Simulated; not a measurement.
Removal energies from the darmstadtium ion Ds12+, [Hg] 5f14 6p(1/2: 2, 3/2: 2), by Delta-SCF beside the eigenvalue of the level emptied. All-electron calculation, Dirac Kohn-Sham, BLYP, spin-unpolarised, spherical densities, finite nucleus; Fermi nuclear charge, rms radius of each element as measured or else 0.836 A^(1/3) + 0.57 fm. Program: a radial shooting solver on a logarithmic mesh with Libxc functionals. Sub-shells are occupied by j as written (lower j first in brackets).

removed from,final configuration,Delta-SCF (eV),-eigenvalue (eV)
6p3/2,"[Hg] 5f14 6p(1/2: 2, 3/2: 1)",230.89,221.27
5f7/2,"[Hg] 5f(5/2: 6, 7/2: 7) 6p(1/2: 2, 3/2: 2)",254.62,241.00
5f5/2,"[Hg] 5f(5/2: 5, 7/2: 8) 6p(1/2: 2, 3/2: 2)",260.44,246.63
6p1/2,"[Hg] 5f14 6p(1/2: 1, 3/2: 2)",275.91,264.92

Cost: 5 timed runs behind this took 0.43 to 0.56 s of wall time each (median 0.48 s), on one thread (processor not recorded).
